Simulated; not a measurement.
Co3(CO)9(mu3-CBr) (Co3C10BrO9), relaxed as a singlet with RKS PBE-D4/def2-SVP, starting from the GFN2-xTB geometry. Force threshold 0.03 eV/Å.

The relaxation made no stability test and no search for a lower SCF solution.

Start:

```xyz
23

C     1.025   -0.813    0.012
Br    2.512   -1.992    0.027
Co    0.777    1.014   -0.569
C    -0.443    2.347   -0.697
O    -1.174    3.216   -0.792
C     1.513    0.920   -2.202
O     2.024    0.880   -3.219
C     2.186    1.779    0.239
O     3.104    2.261    0.709
Co   -0.121   -0.093    1.391
C     1.100    0.519    2.553
O     1.864    0.870    3.322
C    -0.477   -1.619    2.266
O    -0.651   -2.583    2.848
C    -1.561    0.968    1.676
O    -2.466    1.625    1.898
Co   -0.718   -0.874   -0.823
C    -1.277   -2.503   -0.323
O    -1.627   -3.552   -0.053
C    -0.207   -1.340   -2.480
O     0.114   -1.688   -3.515
C    -2.256    0.055   -1.049
O    -3.242    0.602   -1.219
```

Q: Estimate the energy that the relaxation releases and the steps that it takes.

A: 9.3 kcal/mol, in 12 steps; 33 s on 2 threads of AMD EPYC 7R13 on a shared host and a share (18 GiB) of an NVIDIA H100 80GB HBM3. No frequencies were taken in this run, so the end may be a saddle point.

Q: Does the start keep its bonding?

A: By distances, no bond broke or formed. The bond that changes most is Co3–Co17, from 2.42 to 2.46 Å (atoms count from 1).

Q: Predict the relaxed structure.

A: 
Cartesian coordinates in Å:
```
C 0.999 -0.789 0.016
Br 2.476 -1.955 0.039
Co 0.867 1.054 -0.401
C -0.207 2.494 -0.144
O -0.888 3.409 0.047
C 1.067 1.079 -2.149
O 1.257 1.160 -3.289
C 2.507 1.561 0.081
O 3.588 1.885 0.330
Co -0.204 -0.266 1.383
C 0.776 0.799 2.383
O 1.393 1.456 3.112
C -0.137 -1.740 2.384
O -0.050 -2.663 3.073
C -1.858 0.439 1.624
O -2.922 0.867 1.764
Co -0.612 -0.830 -0.981
C -1.508 -2.144 -0.229
O -2.114 -3.040 0.186
C -0.016 -1.682 -2.429
O 0.345 -2.292 -3.343
C -1.959 0.247 -1.542
O -2.800 0.950 -1.912
```
Bond lengths (bridged metal pairs left out): 12 × C–Co 1.76 to 1.89 Å; 9 × C–O 1.16 Å; 3 × Co–Co 2.46 Å; 1 × Br–C 1.88 Å.
